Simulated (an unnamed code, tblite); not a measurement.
Complexes of Cu with 10 d electrons: vertical triplet (eV) at several levels, gas phase, relaxed structures; the unnamed code, xTB through tblite. xTB has no spin-polarisation term. Names give formal oxidation states. A dash marks a value that wasn't run or was left out as unsound. The structures are stationary points that may keep the symmetry of their start. Remarks come from the PBE and PBE0 runs and from stability tests at other levels; not every state was tested. HOMO above LUMO (over both spins in singlets and doublets, within one spin in higher multiplets; at PBE or PBE0), or a gap under 0.15 eV within one spin, warns that the state may not be the lowest or that an electron is smeared out.

| species | state | geometry | GFN1-xTB | PBE-D4/def2-TZVP | r2SCAN-D4/def2-TZVP | PBE0-D4/def2-TZVP | remarks |
| --- | --- | --- | --- | --- | --- | --- | --- |
| Cu(acnac)(C2H4) (C7H12CuNO) | singlet | r2SCAN-D4/def2-SVP | 3.29 | 3.07 | 3.01 | 3.09 | restricted SCF unstable in HF |
| Cu(C2H4)Cl (C2H4ClCu) | singlet | PBE-D4/def2-SVP | 3.53 | 3.78 | 3.67 | 3.57 | gap within one spin near zero at PBE or PBE0 (triplet) |
| Cu(PH3)Cl (CuPH3Cl) | singlet | PBE-D4/def2-TZVP | 4.98 | 4.87 | 4.80 | 4.84 | – |
| Cu(py)(OtBu) (C9H14CuNO) | singlet | PBE-D4/def2-SVP | 2.46 | 2.69 | 2.63 | 2.80 | restricted SCF unstable in HF |
| Cu(CO)(SH) (CHCuOS) | singlet | r2SCAN-D4/def2-SVP | 3.04 | 3.41 | 3.37 | 3.42 | – |
| Cu(PH3)(NCS) (CH3CuNPS) | singlet | PBE-D4/def2-SVP | 3.67 | 3.70 | 3.78 | 4.04 | – |
| Cu(CNMe)F (C2H3CuFN) | singlet | PBE-D4/def2-SVP | 3.18 | 4.44 | 4.20 | 3.98 | – |
| Cu(PH3)Br (CuPH3Br) | singlet | PBE0-D4/def2-TZVP | 4.94 | 4.77 | 4.75 | 4.89 | gap within one spin near zero at PBE or PBE0 (triplet) |
| Cu(NH3)Cl (CuNClH3) | singlet | B3LYP-D4/def2-TZVP | 6.34 | 4.21 | 4.25 | 4.23 | gap within one spin near zero at PBE or PBE0 (triplet) |

(1) Estimate the column for GFN2-xTB.

(1) Cu(acnac)(C2H4) (C7H12CuNO) 3.21; Cu(C2H4)Cl (C2H4ClCu) 3.80; Cu(PH3)Cl (CuPH3Cl) 4.62; Cu(py)(OtBu) (C9H14CuNO) 2.28; Cu(CO)(SH) (CHCuOS) 2.92; Cu(PH3)(NCS) (CH3CuNPS) 3.60; Cu(CNMe)F (C2H3CuFN) 3.69; Cu(PH3)Br (CuPH3Br) 4.48.

Over the 8 species that have every level, the mean is 3.64 at GFN1-xTB, 3.57 at GFN2-xTB, 3.84 at PBE-D4/def2-TZVP, 3.78 at r2SCAN-D4/def2-TZVP, 3.83 at PBE0-D4/def2-TZVP.

Timing: 158 timed runs behind this (inputs of 5 to 26 atoms), on 1 to 4 threads of various AMD EPYC and Arm Neoverse processors, plus one NVIDIA H100 GPU for 11 of the runs. Among them: PBE-D4/def2-SVP relaxation in the unnamed code (4 runs, 8 to 26 atoms), 4.9 to 59 s each on 2 to 4 threads, plus one NVIDIA H100 GPU for one of the runs; PBE0-D4/def2-TZVP relaxation in the unnamed code (6 atoms), 11 s on 4 threads; r2SCAN-D4/def2-SVP relaxation in the unnamed code (2 runs, 5 to 22 atoms), 11 to 44 s each on 4 threads. Each time covers all that its run computed. The hosts and some GPUs were shared with other jobs. The unnamed code was a development build.
